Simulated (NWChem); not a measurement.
|  | SMILES | formula | geometry optimised at |
|---|---|---|---|
| A | O=S(c1cscn1)(=O)O | C3H3NO3S2 | PBE-D3(BJ)/def2-SVP |
| B | N[Si]F | SiNH2F, singlet | PBE0/def2-SVP |
| C | [SiH3]/C=C\Cl | C2H5ClSi | PBE0/def2-SVP |
| D | C#C[SiH3] | C2H4Si | PBE0/def2-SVP |

### Question
Rank by dipole moment, lowest first, as NWChem gives it at CAM-B3LYP/def2-SVP. Flexible species stand in one conformer each, which need not be the lowest.

### Answer
D (0.40 D), C (1.33 D), B (2.52 D), A (7.05 D)
